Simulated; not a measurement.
Results of a calculation; reference values are marked as such.
Q: Isoelectronic series with 16 electrons, all held in the configuration [Ne] 3s2 3p4, which need not be the ground one along the series. Code: a radial shooting solver on a logarithmic mesh with Libxc functionals. Model: scalar-relativistic Kohn-Sham, SCAN, spin-polarised, spherical densities, finite nucleus; open shells are filled with parallel spins first (spin-orbit coupling, left out, can overturn this in heavy ions); meta-GGA in the generalised Kohn-Sham scheme; Fermi nuclear charge, rms radius of each element as measured or else 0.836 A^(1/3) + 0.57 fm. Total energies (hartree) and mean radii <r> (bohr):

| ion | E (hartree) | 3p down | 3p up |
|---|---|---|---|
| S | -399.27744 | 2.121 | 2.027 |
| Sc5+ | -756.63346 | 1.060 | 1.050 |
| Fe10+ | -1234.03947 | 0.7317 | 0.7275 |
| Ga15+ | -1833.03731 | 0.5611 | 0.5587 |
| Kr20+ | -2555.83438 | 0.4553 | 0.4538 |
| Nb25+ | -3405.20391 | 0.3829 | 0.3819 |
| Pd30+ | -4384.50778 | 0.3302 | 0.3294 |
| Sb35+ | -5497.76581 | 0.2899 | 0.2893 |
| Ba40+ | -6749.7309 | 0.2581 | 0.2576 |
| Pm45+ | -8146.0200 | 0.2323 | 0.2319 |
| Dy50+ | -9693.1926 | 0.2109 | 0.2107 |
| Lu55+ | -11399.1040 | 0.1929 | 0.1927 |
| Os60+ | -13273.0557 | 0.1775 | 0.1774 |
| Tl65+ | -15326.0262 | 0.1642 | 0.1641 |
| Rn70+ | -17570.8939 | 0.1525 | 0.1524 |
| Pa75+ | -20024.4802 | 0.1422 | 0.1421 |
| Cm80+ | -22705.5469 | 0.1330 | 0.1330 |
| Sg90+ | -28855.0842 | 0.1173 | 0.1173 |
| Rg95+ | -32392.4460 | 0.1106 | 0.1105 |
| Lv100+ | -36301.5746 | 0.1044 | 0.1043 |

Estimate the row of Md85+.

A: E (hartree) -25638.9469; 3p down 0.1248; 3p up 0.1247.

Timing: 21 timed runs behind this needed 0.11 to 0.22 s of wall time each (median 0.13 s), on one thread (processor not recorded).
